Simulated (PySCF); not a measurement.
B(Cl)(OH)2(NH3) (BClH₅NO₂), SMILES N.OB(O)Cl (of its parts, which are bonded in the computed structure), neutral, multiplicity 1. Atoms are numbered in the order given.

```xyz
10

B     -0.1554    -0.3998     0.0423
Cl    -0.0239     1.5144     0.2445
O      0.0785    -1.0556     1.2772
H      0.3029    -0.3934     1.9525
O     -1.2372    -0.8624    -0.7399
H     -1.9999    -1.0132    -0.1566
N      1.1354    -0.6820    -0.9804
H      1.3288    -1.6937    -1.0233
H      1.9718    -0.1810    -0.6523
H      0.9009    -0.3456    -1.9250
```

Coordinates come from a PBE-D3(BJ)/def2-SVP optimisation. The structure was generated by enumeration; whether it is a known compound was not checked. The values are those of a single conformer.

Calculation: PBE-D3(BJ)/def2-SVP (PySCF).

Frequencies are harmonic and unscaled.

```tsv
mode	ν (cm⁻¹)	IR (km/mol)	moving atoms (share of kinetic energy)
1	99	0.4	H 98 %
2	209	2.2	H 32 %, O 28 %, N 22 %, Cl 15 %
3	250	35.5	O 51 %, H 27 %, N 13 %, Cl 9 %
4	284	50.4	H 70 %, O 10 %, Cl 9 %
5	324	54.1	H 46 %, O 31 %, Cl 10 %
6	344	9.3	O 38 %, H 26 %, Cl 25 %
7	366	50.4	H 38 %, O 27 %, Cl 18 %, N 14 %
8	450	5.0	H 41 %, N 27 %, O 21 %
9	527	70.9	O 31 %, B 27 %, H 24 %, Cl 11 %
10	626	111.9	B 53 %, H 24 %, N 14 %
11	788	5.6	H 64 %, N 20 %, O 15 %
12	812	52.7	H 56 %, O 21 %, N 15 %
13	931	185.9	H 50 %, O 34 %, B 15 %
14	1044	237.0	H 63 %, B 21 %, O 15 %
15	1121	262.5	B 43 %, H 41 %, O 16 %
16	1228	190.6	H 81 %, N 18 %
17	1278	263.9	B 71 %, O 19 %, H 9 %
18	1536	22.9	H 95 %
19	1555	17.5	H 95 %
20	3367	6.8	H 98 %
21	3497	40.0	H 92 %, N 8 %
22	3513	45.6	H 92 %, N 8 %
23	3765	41.0	H 94 %
24	3775	53.8	H 94 %
```
